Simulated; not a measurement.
Reactions of `BSCN`.

Isolated molecules relaxed with PBE0-D4/def2-TZVP; ΔE leaves out vibrations. CCSD(T)/CBS is the MP2 limit (def2-TZVPP, def2-QZVPP) plus CCSD(T) − MP2 in def2-TZVPP, frozen cores. This one scheme is used for every species. Double bonds are as drawn, so ΔE can hold a change between cis and trans. DFT in def2-TZVPP. One conformer a species, not always the lowest.

| reaction | CCSD/CBS(def2) (kJ/mol) | ωB97M-V (kJ/mol) |
| --- | --- | --- |
| `BSCN` → `CNBS` | -164 | -164 |
| `BSCN` + `O[SiH2]S[SiH3]` → `BO[SiH2]S[SiH3]` + `NCS` | -31 | -29 |
| `BSCN` + `N[SiH]1CN1` → `BN[SiH]1CN1` + `NCS` | -32 | -32 |
| `BSCN` → `CB(N)S` | -238 | -239 |
| `BSCN` + `F/C=N/[SiH3]` → `NC/C(F)=N/[SiH3]` + `BS` | -40 | -42 |
| `BSCN` + H₂S → `BSCS` + NH₃ | -23 | -21 |
| `BSCN` + H₂O → `BSCO` + NH₃ | 9 | 4 |
| `BSCN` + `[NH2][AlH2]` → `NC[NH][AlH2]` + `BS` | 14 | 14 |
| `BSCN` + `NB(O)CO` → `BB(N)O` + `NCSCO` | 149 | 153 |
| `BSCN` + `[OH][AlH][CH2]S` → `B[O][AlH][CH2]S` + `NCS` | -36 | -34 |

Give the CCSD(T)/CBS values in the same order. (An estimate is asked.)

The program gave: -162, -27, -30, -236, -39, -25, 9, 15, 150, -32 kJ/mol.

Largest T1 diagnostic: 0.015, for `BS`.

Wall-clock times of runs on species here: PBE0-D4/def2-TZVP vibrational analysis (17 runs), 0.8 s to 3.2 min each. They ran on 2 to 4 threads of various AMD EPYC, Arm Neoverse and Intel Xeon processors (where recorded). Some shared hosts; development build.
